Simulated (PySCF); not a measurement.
# Exercise with solution: oscillator strength and radiative lifetime

B(H)2(Me)(NH3) (CH₈BN), SMILES BC.N (of its parts, which are bonded in the computed structure), neutral, multiplicity 1.

Geometry: B3LYP-D3(BJ)/def2-SVP.

TDA-B3LYP/def2-SVPD run with PySCF 2.14.0 puts the first singlet state with f over 0.02 at 7.57 eV (vertical), with the transition dipole (0.038, 0.654, 0.000) in atomic units.

Task: Find the oscillator strength, the wavelength and the radiative lifetime that this transition would have in vacuum if emission retraced absorption.

Result: 
|μ|² = 0.4292 au, so |μ| = 1.67 D. ΔE = 7.57/27.211 = 0.2782 hartree. f = (2/3) ΔE |μ|² = 0.080 (the program prints 0.080).
λ = 1239.84/7.57 = 164 nm; ν = 61056 cm⁻¹.
Einstein's coefficient A = 0.6670 ν² f s⁻¹ (ν in cm⁻¹) = 2.0e8 s⁻¹, so τ = 1/A = 5.1 ns. This state is S4; the lower singlets have f = 0.001, 0.003, 0.006. The figure is the radiative limit of this one transition; relaxation, internal conversion, crossing to triplets and a medium change what is measured.
